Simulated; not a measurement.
Pu+, configuration [Hg] 5f(up 3, down 3) 7s(up 0.5, down 0.5) 6p(up 3, down 3) (fractional occupations, a model configuration). All-electron calculation, scalar-relativistic Kohn-Sham, LDA (Slater exchange, Perdew-Wang correlation), spin-polarised, spherical densities, finite nucleus; Fermi nuclear charge, rms radius 5.8948 fm. Program: a radial shooting solver on a logarithmic mesh with Libxc functionals.

Normalised radial functions P(r) = r R(r), r in bohr:

```
   r/bohr * 6p (the largest magnitude, 0.884, reaches the edge; | marks zero)
0.0007345                             *
 0.000862                             *
 0.001003                             *
 0.001178                             *
 0.001382                             *
 0.001622                             *
 0.001903                             *
 0.002233                             *
 0.002621                             *
 0.003051                             *
  0.00358                             |*
 0.004202                             |*
 0.004931                             |*
 0.005786                             |*
  0.00679                             |*
 0.007968                             | *
 0.009276                             | *
  0.01089                             | *
  0.01277                             |  *
  0.01499                             |   *
  0.01759                             |   *
  0.02065                             |    *
  0.02423                             |    *
   0.0282                             |    *
   0.0331                             |    *
  0.03884                             |   *
  0.04558                             |  *
  0.05349                             |*
  0.06277                            *|
  0.07366                         *   |
  0.08575                       *     |
   0.1006                      *      |
   0.1181                       *     |
   0.1386                         *   |
   0.1626                             *
   0.1908                             |   *
    0.224                             |       *
   0.2607                             |         *
    0.306                             |       *
   0.3591                             | *
   0.4214                        *    |
   0.4945                 *           |
   0.5803               *             |
   0.6809                 *           |
   0.7927                         *   |
   0.9303                             |     *
    1.092                             |               *
    1.281                             |                       *
    1.503                             |                          *
    1.764                             |                         *
     2.07                             |                     *
     2.41                             |               *
    2.828                             |          *
    3.319                             |     *
    3.895                             |  *
    4.571                             |*
    5.364                             |*
    6.295                             *
    7.328                             *
      8.6                             *
    10.09                             *
    11.84                             *
```

6p: eigenvalue -28.826 eV, 4 radial nodes at r = 0.0578, 0.164, 0.377, 0.851 bohr, <r> = 1.77 bohr, 90 % of the charge inside 2.57 bohr.

The calculation behind this took 0.73 s (wall time) on one thread (processor not recorded).
